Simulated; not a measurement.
Question: Neutral radon, [Rn]. Calculated with a radial shooting solver on a logarithmic mesh with Libxc functionals: non-relativistic Kohn-Sham, exchange-only LDA, spin-polarised, spherical densities, point nucleus. Every spin shell is full or empty, so the densities are truly spherical. Functionals are evaluated on that one density, not self-consistently. Rank these exchange functionals by their error against the exact value of the orbitals, and give that value: LDA, PW91, PW86, B86b, EV93, APBE, TPSS, MS2, Tao-Mo, MVS.

Answer: Exact: -387.178 hartree. From best to worst, with 100 (|E| - |E exact|)/|E exact| (equal figures are ties): PW91 +0.01, MVS +0.04, B86b -0.04, APBE +0.20, PW86 -0.45, TPSS -0.48, EV93 -0.58, MS2 -0.70, Tao-Mo -0.87, LDA -3.71.

Cost: the run behind this needed 0.24 s of wall time on one thread (processor not recorded).
